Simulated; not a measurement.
Reactions of CH₆AlFSi, SMILES `F[CH2][AlH][SiH3]`.

Gas-phase electronic energies from the program, PBE0-D4/def2-TZVP geometries. CCSD(T)/CBS is the MP2 limit (def2-TZVPP, def2-QZVPP) plus CCSD(T) − MP2 in def2-TZVPP, frozen cores. This one scheme is used for every species, atoms too. DFT in def2-TZVPP. Open shells (•) are unrestricted, without spin–orbit coupling. Spin–orbit coupling would lower the free atoms: a little for Al, C, F, Si. For Br, Ga, Ge outer-core shells are correlated without core-valence functions, so the limit isn't a true one: a few kJ/mol of doubt a bond, and 10 to 20 or more in all where bonds break to atoms. Scalar relativity is left out up to krypton. Each species was taken in one conformer, which may not be the lowest.

```
                                                                               reaction  B2PLYP (eV)  PBE-D4 (eV)  MP2/CBS(def2) (eV)  ωB97X-V (eV)
                               `F[CH2][AlH][SiH3]` + ethanol → `CCOCF` + `[AlH2][SiH3]`         0.07         0.11                0.13          0.02
`F[CH2][AlH][SiH3]` + `[OH][Ga]([Br])[Br]` → `[SiH3][O][Ga]([Br])[Br]` + `F[CH2][AlH2]`        -0.96        -0.63               -1.03         -0.91
                                 `F[CH2][AlH][SiH3]` + CH₃SH → `C[S][AlH][CH2]F` + SiH₄        -1.17        -1.04               -1.26         -1.12
                               `F[CH2][AlH][SiH3]` + CH₃OH → `CO[CH2][AlH][SiH3]` + H–F        -0.08        -0.16               -0.25         -0.10
                      `F[CH2][AlH][SiH3]` + `CCBSC` → `CCBS[SiH3]` + `[CH3][AlH][CH2]F`        -0.99        -0.82               -1.12         -0.93
                `F[CH2][AlH][SiH3]` + `[SH][GeH3]` → `[SiH3][S][GeH3]` + `F[CH2][AlH2]`        -0.55        -0.43               -0.70         -0.54
                       `F[CH2][AlH][SiH3]` + `C=N` → `C=[N][AlH][SiH3]` + fluoromethane        -1.17        -1.10               -1.17         -1.09
                             `F[CH2][AlH][SiH3]` + CH₃NH₂ → `CN[SiH3]` + `F[CH2][AlH2]`        -0.40        -0.18               -0.47         -0.37
                                       `F[CH2][AlH][SiH3]` → Al• + C• + F• + 6 H• + Si•        31.19        31.74               31.74         31.87
                          `F[CH2][AlH][SiH3]` + H₂S → `[SiH3][AlH][SH]` + fluoromethane        -1.53        -1.48               -1.60         -1.49
```

(1) Give the CCSD(T)/CBS values in the same order. (Estimate.)

Largest T1 diagnostic: 0.018, for Al•.

Results:

(1) Computed: 0.10, -0.93, -1.16, -0.19, -0.98, -0.57, -1.11, -0.36, 31.68, -1.54 eV.

Wall-clock times of runs on species here (2 to 14 atoms): PBE-D4/def2-TZVPP single point (25 runs), 0.2 to 5.5 s each on 2 to 4 threads; wB97X-V/def2-TZVPP single point (25 runs), 0.4 to 25 s each on 2 to 4 threads; MP2/def2-QZVPP single point (17 runs), 4.9 to 36 s each on 2 to 4 threads, plus one NVIDIA H100 GPU for one of the runs; PBE0-D4/def2-TZVP vibrational analysis (22 runs), 1.2 s to 2.8 min each on 2 to 4 threads, plus one NVIDIA H100 GPU for one of the runs. They ran on various Arm Neoverse and Intel Xeon processors (where recorded). Some hosts and some GPUs were shared with other jobs. The program was a development build.
